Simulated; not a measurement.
The numbers below are computed, except where a source is named.
Valence configurations of Ac+ (all share [Rn]). Code: a radial shooting solver on a logarithmic mesh with Libxc functionals. Model: scalar-relativistic Kohn-Sham, r2SCAN, spin-polarised, spherical densities, finite nucleus; open shells are filled with parallel spins first (spin-orbit coupling, left out, can overturn this in heavy ions); meta-GGA in the generalised Kohn-Sham scheme; Fermi nuclear charge, rms radius 5.6697 fm. Energies are relative to 7s2; eigenvalues in eV for spin up.

valence          E (eV)  moment (Bohr magnetons)   e(5f)   e(6d)   e(7p)    e(7s)
7s2               0.000                        0       -       -       -   -9.273
5f0.5 7s1.5       1.589                        1  -4.797       -       -   -8.971
7s1 7p1           2.870                        2       -       -  -6.566  -10.466
5f0.5 6d1 7s0.5   2.469                        2  -3.931  -6.977       -   -8.424
5f1 6d1           4.792                        2  -2.972  -6.352       -        -
5f1 7p1           6.555                        2  -4.639       -  -5.784        -
7p2               6.635                        2       -       -  -7.106        -
6d1 7s1           0.351                        2       -  -7.779       -   -9.292
6d2               1.683                        2       -  -7.025       -        -

NIST lists [Rn] 7s2 as the ground configuration; this level of theory agrees among the configurations tried. The energies are those of spherical high-spin densities, not of single terms.

Cost: 9 timed runs behind this took 0.38 to 0.48 s of wall time each (median 0.41 s), on one thread (processor not recorded).
